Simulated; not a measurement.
Born–Oppenheimer molecular dynamics of C2H5NSi (9 atoms, charge 0, multiplicity 1). It starts at the highest image of a converged band. Of that band: Neighbouring images differ by up to 1.7 eV, so the band resolves the path poorly. A vibrational analysis at the climbing image gives one clearly imaginary mode, 1477i cm⁻¹: a first-order saddle point.

Method: UKS B3LYP-D4/def2-mTZVP.

```
ensemble                      : NVE (velocity Verlet)
time step                     : 0.5 fs
steps asked                   : 200
starting velocities drawn for : 300 K
seed                          : 7816
```

First frame:

```xyz
9
Properties=species:S:1:pos:R:3
Si -0.527 1.192 0.174
C 0.325 -0.362 -0.435
C 1.041 -1.233 0.572
N -0.149 -1.666 0.135
H -1.882 1.316 -0.415
H -0.633 1.139 1.650
H 0.286 2.360 -0.243
H 0.647 -0.379 -1.474
H 0.893 -2.368 0.037
```

(1) How far do the bonds stretch over the last three quarters of this one trajectory? (Pairs bonded in most of those frames.)

## Answers

(1) 
| bond | mean (Å) | spread (Å) | shortest | longest |
| --- | --- | --- | --- | --- |
| Si1–C2 | 1.909 | 0.081 | 1.81 | 2.09 |
| Si1–H5 | 1.493 | 0.037 | 1.43 | 1.56 |
| Si1–H6 | 1.488 | 0.024 | 1.45 | 1.53 |
| Si1–H7 | 1.494 | 0.049 | 1.42 | 1.57 |
| C2–C3 | 1.500 | 0.089 | 1.36 | 1.68 |
| C2–N4 | 1.606 | 0.091 | 1.41 | 1.72 |
| C2–H8 | 1.090 | 0.019 | 1.06 | 1.13 |
| C3–N4 | 1.273 | 0.040 | 1.19 | 1.34 |
| C3–H9 | 1.151 | 0.074 | 0.99 | 1.29 |

Mean temperature of the second half: 1592 K. The conserved energy stayed within 0.42 meV per atom of its start (net change -0.08 meV per atom), so the integration is sound. The system heated up, since it started high on the potential surface and ran downhill. A run of 0.1 ps of so small a system gives no equilibrium averages. The orbitals stay closed-shell, which can raise the energy where a bond breaks towards radicals; this wasn't checked here.

Time of the run: 12 min on 2 threads of Arm Neoverse V1, with other jobs on the host, peak memory 0.25 GiB.
